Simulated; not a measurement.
CH$_{6}$BFN$_{2}$O (`NB(O)NCF`). Charge 0, multiplicity 1.

Cartesian coordinates in Å:
```
N 0.2714 0.8098 -1.4017
B -0.0008 0.9349 -0.0251
O -0.1247 2.2032 0.4982
N -0.1827 -0.2304 0.8041
C -0.1876 -1.5408 0.3116
F 1.1018 -2.0119 0.0084
H 0.3463 1.6251 -1.9827
H 0.6593 -0.0223 -1.8064
H -0.5028 2.2222 1.3777
H -0.0308 -0.1542 1.7961
H -0.7506 -1.5954 -0.6227
H -0.5987 -2.2401 1.0424
```

Q: Give the diagnostics of a CCSD(T)/def2-TZVPP run (frozen core, the Gaussian-basis code of the program). (Estimate.)

A: The calculation gave: T1 = 0.0114, largest single amplitude 0.014, largest double 0.019, (T) share of the correlation energy 3.5 %, 9 CCSD cycles. The RHF solution is stable towards an unrestricted one. T1 lies under the customary mark of 0.02 for closed shells.
